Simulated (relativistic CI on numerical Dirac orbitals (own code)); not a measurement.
**Inner-shell lines of Fr LXIV**

Calculated at this level of theory: Dirac-Coulomb-Breit CI, separate exchange-only KLI orbitals for each configuration, model QED, valence Slater integrals scaled by 0.9 (own radial code, finite nucleus).

Configuration list (outside the closed core 2s2 2p6 3s2 3p6): 1s2.3d6, 1s.3d6.4p. Levels of other configurations are missing.

The table holds the strongest lines. The upper levels have an inner-shell vacancy. Auger decay, open to those above the ionisation limit, is not computed, and radiative decays to configurations outside the model are missing too. Absolute energies can be off by a few tenths of a per cent, and at this charge the scaling can make term splittings too narrow, so close lines can change order. LS names give the leading component, which can be well under half, for lower levels too. Brackets number the levels in order of energy.

```
   λ (Å)                  Upper              Lower   A (s⁻¹)  gA (s⁻¹)
0.122395   1s.3d6.4p 3I°_7 [50]   1s2.3d6 3H_6 [7]  1.47e+15  2.21e+16
0.122386  1s.3d6.4p 3I°_7 [116]  1s2.3d6 1I_6 [21]  1.48e+15  2.21e+16
0.122385  1s.3d6.4p 3H°_6 [115]  1s2.3d6 3H_5 [20]  1.33e+15  1.72e+16
 0.12238  1s.3d6.4p 3G°_5 [149]  1s2.3d6 3F_4 [27]  1.47e+15  1.62e+16
0.122373  1s.3d6.4p 3G°_5 [251]  1s2.3d6 1G_4 [31]  1.47e+15  1.62e+16
0.122064   1s.3d6.4p 3F°_4 [95]   1s2.3d6 3F_4 [1]  3.14e+15  2.83e+16
0.122063  1s.3d6.4p 3D°_3 [104]   1s2.3d6 3P_2 [2]  3.01e+15  2.10e+16
0.122063   1s.3d6.4p 3G°_5 [96]   1s2.3d6 3F_4 [1]  2.95e+15  3.25e+16
0.122055  1s.3d6.4p 3G°_5 [190]   1s2.3d6 3G_5 [8]  1.96e+15  2.16e+16
0.122054  1s.3d6.4p 3G°_4 [234]  1s2.3d6 3F_3 [14]  2.20e+15  1.98e+16
0.122054  1s.3d6.4p 5F°_5 [175]   1s2.3d6 5D_4 [4]  2.84e+15  3.12e+16
0.122054  1s.3d6.4p 3H°_6 [194]   1s2.3d6 3G_5 [8]  2.37e+15  3.08e+16
0.122053  1s.3d6.4p 3I°_7 [192]   1s2.3d6 3H_6 [7]  2.75e+15  4.12e+16
0.122053  1s.3d6.4p 3G°_3 [212]  1s2.3d6 3D_3 [10]  2.46e+15  1.72e+16
0.122053  1s.3d6.4p 3G°_3 [210]   1s2.3d6 3F_2 [9]  2.64e+15  1.85e+16
0.122052  1s.3d6.4p 3H°_5 [233]  1s2.3d6 1G_4 [12]  2.81e+15  3.09e+16
0.122051  1s.3d6.4p 3F°_4 [213]  1s2.3d6 3D_3 [10]  2.52e+15  2.27e+16
 0.12205  1s.3d6.4p 3H°_5 [291]  1s2.3d6 1I_6 [21]  1.57e+15  1.73e+16
 0.12205  1s.3d6.4p 3H°_6 [195]   1s2.3d6 3H_6 [7]  1.88e+15  2.45e+16
0.122048  1s.3d6.4p 5D°_3 [270]  1s2.3d6 5D_2 [16]  2.79e+15  1.95e+16
0.122045  1s.3d6.4p 3H°_6 [294]  1s2.3d6 3H_5 [20]  2.38e+15  3.09e+16
0.122044  1s.3d6.4p 3G°_5 [347]  1s2.3d6 3F_4 [27]  2.99e+15  3.29e+16
0.122044  1s.3d6.4p 5F°_4 [295]  1s2.3d6 5D_3 [19]  1.95e+15  1.76e+16
0.122043  1s.3d6.4p 3G°_5 [288]  1s2.3d6 3H_4 [18]  2.23e+15  2.45e+16
0.122043  1s.3d6.4p 3F°_3 [296]  1s2.3d6 5D_3 [19]  2.64e+15  1.85e+16
0.122043  1s.3d6.4p 1K°_7 [303]  1s2.3d6 1I_6 [21]  2.78e+15  4.16e+16
0.122043  1s.3d6.4p 1G°_4 [326]  1s2.3d6 1G_4 [24]  2.38e+15  2.14e+16
0.122043  1s.3d6.4p 3G°_5 [298]  1s2.3d6 3H_5 [20]  1.72e+15  1.90e+16
0.122041  1s.3d6.4p 3H°_5 [330]  1s2.3d6 1G_4 [24]  2.46e+15  2.71e+16
0.122041  1s.3d6.4p 3G°_4 [324]  1s2.3d6 3F_3 [22]  2.05e+15  1.84e+16
0.122041  1s.3d6.4p 3F°_4 [349]  1s2.3d6 3F_4 [27]  2.61e+15  2.35e+16
 0.12204  1s.3d6.4p 1F°_3 [359]  1s2.3d6 1D_2 [28]  2.75e+15  1.93e+16
 0.12204  1s.3d6.4p 1I°_6 [311]  1s2.3d6 1I_6 [21]  2.05e+15  2.66e+16
0.122035  1s.3d6.4p 3G°_5 [375]  1s2.3d6 1G_4 [31]  1.86e+15  2.05e+16
0.122033  1s.3d6.4p 3G°_4 [391]  1s2.3d6 3F_3 [33]  2.58e+15  2.32e+16
```

Cost: the run behind this took 0.72 s of wall time on one thread (processor not recorded).
